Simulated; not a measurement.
Values are calculated unless marked as measured or tabulated.
Q: Level of theory: non-relativistic Kohn-Sham, BLYP, spin-polarised, spherical densities, point nucleus; open shells are filled with parallel spins first (spin-orbit coupling, left out, can overturn this in heavy ions) (a radial shooting solver on a logarithmic mesh with Libxc functionals). Each species is in its NIST ground configuration. Rank Cm3+, Ac3+, U3+, Es3+, Am3+, Pu3+, Fm3+, Bk3+, Cf3+, Md3+, Lr3+, No3+, Th3+, Pa3+, Np3+ by mean radius of the outermost orbital (bohr), largest first.

A: Ac3+ 1.98, Th3+ 1.94, Pa3+ 1.90, U3+ 1.87, Np3+ 1.84, Pu3+ 1.82, Am3+ 1.79, Cm3+ 1.77, Bk3+ 1.74, Cf3+ 1.71, Es3+ 1.69, Fm3+ 1.66, Md3+ 1.64, No3+ 1.62, Lr3+ 1.60.

Run times: 30 timed runs behind this needed 0.28 to 0.38 s of wall time each (median 0.33 s), on one thread (processor not recorded).
